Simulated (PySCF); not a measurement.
This PySCF input asks for the NMR shieldings of `C1=C(C)N([SiH2]Br)C=N1`, C₄H₇BrN₂Si; the geometry comes from GFN2-xTB.

```python
import basis_set_exchange as bse
import numpy as np
from pyscf import gto, dft
from pyscf.prop import nmr

atoms = """
C    -0.848871    1.570081    0.439010
C    -0.827466    0.133483    0.068677
C    -1.842009   -0.744032   -0.160354
N    -1.342480   -1.973227   -0.489675
C    -0.059942   -1.845430   -0.463160
N     0.347056   -0.576761   -0.127780
Si    1.991935   -0.061238    0.082884
Br    2.402394    1.614490   -1.294102
H    -0.242760    1.758330    1.325883
H    -0.467294    2.190202   -0.373285
H    -1.872556    1.869445    0.647676
H    -2.898864   -0.576175   -0.111950
H     0.642037   -2.626145   -0.677102
H     2.182296    0.446058    1.431024
H     2.832109   -1.171092   -0.319657
"""
names = dict.fromkeys(["C", "N", "Si", "Br", "H"], "pcSseg-1")
basis = {el: gto.basis.parse(bse.get_basis(n, elements=[el], fmt="nwchem")) for el, n in names.items()}
mol = gto.M(atom=atoms, basis=basis, charge=0, verbose=0)
mf = dft.RKS(mol, xc="PBE0")
mf.grids.level = 2
mf.grids.alignment = dft.numint.BLKSIZE   # the property module wants whole blocks of grid points
mf.conv_tol = 1e-9
mf.kernel()

calc = nmr.RKS(mf)   # GIAO
C = mf.mo_coeff
Co = C[:, mf.mo_occ > 0]
resp = mf.gen_response(singlet=True, hermi=2)
def vind(x):   # induced exchange potential for any number of trial vectors
    d = np.einsum("pi,xij,qj->xpq", C, 2 * x.reshape(-1, C.shape[1], Co.shape[1]), Co, optimize=True)
    return np.einsum("xpq,pi,qj->xij", resp(d - d.transpose(0, 2, 1)), C, Co, optimize=True).ravel()
mo1, _ = nmr.rhf.solve_mo1(calc, with_cphf=vind)
sigma = calc.kernel(mo1)
for i, s in enumerate(sigma):   # ppm
    print("%2d %-2s %9.2f" % (i, mol.atom_pure_symbol(i), np.trace(s) / 3))
```

Q: Give the expected output.

A: 
```
 0 C     173.00
 1 C      51.13
 2 C      49.73
 3 N     -44.28
 4 C      44.18
 5 N      76.21
 6 Si    371.18
 7 Br   2624.92
 8 H      29.40
 9 H      28.84
10 H      29.11
11 H      24.53
12 H      24.50
13 H      25.72
14 H      25.86
```

These numbers come from an equivalent density-fitted implementation of the same equations, which agrees with the script to about 0.01 ppm for H and up to a few tenths of a ppm for heavy atoms, so last digits may differ.

Relativistic effects, spin–orbit coupling among them, are left out; they matter for Br and for the light atoms bonded to it.

Size and cost of the density-fitted run: 202 basis functions, 43 s wall time on 1 thread of an Arm Neoverse V1, shared host; peak memory 1 GiB.
